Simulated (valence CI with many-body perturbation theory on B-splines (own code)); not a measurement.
Results of a calculation; reference values are marked as such.
# Mc82+: magnetic and hyperfine properties of the levels

Level of theory: valence CI with perturbative core correlation (CI+MBPT): five valence electrons over a frozen Dirac-Fock core [Ar] 3d10, radial functions for each j: 9 s, 9 p, 8 d, 6 f, 3 g, 1 h, with the one-electron correlation potential Σ1 (screened to all orders), the two-electron term Σ2, the three-electron term Σ3, Breit, model QED; selected single and double excitations, second order for the rest (own B-spline code, finite nucleus).

The last digits are not significant, and no measured levels were compared; by estimate large intervals hold to a few tenths of a per cent, small ones and those within an open d or f shell to about a per cent. Among the levels kept, up to 620 cm⁻¹ of a level comes from second order outside the variational space, and about a tenth of that is noise between levels of different J, which matters for small intervals. The start configuration was taken from a lighter ion of the sequence.

A/g_I is the dipole constant over the nuclear g factor μ/I (μ in nuclear magnetons, uniformly magnetised nucleus), B/Q the quadrupole constant per barn. Both hold the static response of the core; the bare values leave it out. Large factors of s and p1/2 electrons are usually good to 5 to 10 %; those of open d and f shells near neutrality can be off by tens of per cent, and small factors of p3/2, d and f electrons come from cancelling terms and can be off by a factor of two or in sign, in half-filled shells by more. B is blank for J = 1/2, where it vanishes, and for nearly pure S terms. Energies count from the lowest level.

Levels are named by their leading jj configuration (3d3/2^4 stands for four electrons in 3d with j = 3/2), which in mixed levels can hold well under half, so a name can repeat and another be missing. Letters in brackets count levels of one name in rising energy.

```tsv
Level	E (Ry)	g	A/g_I (MHz)	A/g_I bare	B/Q (MHz/b)	B/Q bare
(4s^2 4p1/2^2 4p3/2) J=3/2	0.00	1.323	327000	314000	801000	784000
(4s^2 4p1/2^2 4d3/2) J=3/2	22.87	0.781	179000	179000	155000	153000
(4s^2 4p1/2^2 4d5/2) J=5/2	38.18	1.187	61600	62200	118000	115000
(4s^2 4p1/2^2 4f5/2) J=5/2	62.37	0.842	33700	39500	25300	20200
(4s^2 4p1/2^2 4f7/2) J=7/2	67.33	1.130	19800	21800	18900	9810
(4s^2 4p1/2 4p3/2^2) J=3/2	81.17	1.454	-2010000	-1970000	26700	26100
(4s^2 4p1/2 4p3/2^2) J=5/2	81.82	1.183	2670000	2600000	3220	3230
(4s^2 4p1/2 4p3/2^2) J=1/2	82.78	0.642	1.20e+07	1.17e+07		
(4s 4p1/2^2 4p3/2^2) J=5/2	97.39	1.451	5400000	5260000	75000	73400
(4s 4p1/2^2 4p3/2^2) J=1/2	99.47	1.991	2.52e+07	2.46e+07		
(4s 4p1/2^2 4p3/2^2) J=3/2	99.57	1.177	-4530000	-4430000	-47600	-46700
(4s^2 4p1/2 4p3/2 4d3/2) J=5/2 [a]	103.83	0.956	2010000	1960000	-67000	-64900
(4s^2 4p1/2 4p3/2 4d3/2) J=3/2 [a]	103.98	0.882	1910000	1870000	-471000	-461000
(4s^2 4p1/2 4p3/2 4d3/2) J=1/2 [a]	104.00	0.188	5250000	5140000		
(4s^2 4p1/2 4p3/2 4d3/2) J=7/2	104.56	1.001	1930000	1890000	946000	927000
(4s^2 4p1/2 4p3/2 4d3/2) J=5/2 [b]	106.61	1.130	-767000	-751000	869000	851000
(4s^2 4p1/2 4p3/2 4d3/2) J=3/2 [b]	106.94	1.178	-118000	-118000	67300	65200
(4s^2 4p1/2 4p3/2 4d3/2) J=1/2 [b]	107.04	1.664	3890000	3790000		
(4s^2 4p1/2 4p3/2 4d5/2) J=7/2 [a]	118.05	1.301	-1160000	-1130000	863000	843000
(4s^2 4p1/2 4p3/2 4d5/2) J=9/2	118.81	1.171	1480000	1440000	914000	893000
(4s^2 4p1/2 4p3/2 4d5/2) J=3/2 [a]	119.06	1.313	-2280000	-2220000	-330000	-324000
(4s^2 4p1/2 4p3/2 4d5/2) J=5/2 [a]	119.32	1.096	2330000	2280000	-580000	-568000
(4s 4p1/2^2 4p3/2 4d3/2) J=5/2 [a]	120.00	1.228	4080000	3980000	279000	273000
(4s 4p1/2^2 4p3/2 4d3/2) J=3/2 [a]	120.06	1.228	1710000	1660000	20100	19000
(4s 4p1/2^2 4p3/2 4d3/2) J=1/2 [a]	120.13	2.245	1.33e+07	1.29e+07		
(4s^2 4p1/2 4p3/2 4d5/2) J=5/2 [b]	120.46	1.296	-1360000	-1330000	-35700	-35100
(4s^2 4p1/2 4p3/2 4d5/2) J=7/2 [b]	120.75	1.134	1830000	1790000	-87300	-85700
(4s 4p1/2^2 4p3/2 4d3/2) J=7/2	120.77	1.202	3920000	3830000	937000	919000
(4s^2 4p1/2 4p3/2 4d5/2) J=3/2 [b]	121.12	0.935	3880000	3800000	81900	80000
(4s^2 4p1/2 4p3/2 4d5/2) J=1/2	121.24	1.218	-4000000	-3900000		
(4s 4p1/2^2 4p3/2 4d3/2) J=3/2 [b]	122.00	1.006	2190000	2130000	-426000	-417000
(4s 4p1/2^2 4p3/2 4d3/2) J=5/2 [b]	122.52	0.926	-2020000	-1970000	543000	533000
(4s 4p1/2^2 4p3/2 4d3/2) J=1/2 [b]	122.66	0.539	4460000	4360000		
(4s^2 4p1/2 4d3/2^2) J=5/2	127.22	0.756	2450000	2390000	37300	36500
(4s^2 4p1/2 4d3/2^2) J=1/2	129.79	0.639	1.19e+07	1.17e+07		
(4s^2 4p1/2 4d3/2^2) J=3/2	130.39	0.804	-2180000	-2120000	-16500	-16200
(4s 4p1/2^2 4p3/2 4d5/2) J=9/2	133.99	1.323	3020000	2950000	916000	895000
(4s 4p1/2^2 4p3/2 4d5/2) J=5/2 [a]	135.33	1.356	4920000	4810000	-468000	-458000
(4s 4p1/2^2 4p3/2 4d5/2) J=7/2 [a]	135.95	1.252	1170000	1140000	513000	502000
(4s 4p1/2^2 4p3/2 4d5/2) J=3/2 [a]	136.18	1.107	-3320000	-3240000	-461000	-451000
```

Time and hardware: the calculation behind this took 3.9 min on one thread of Arm Neoverse V1. The host was shared, so the time is rough.
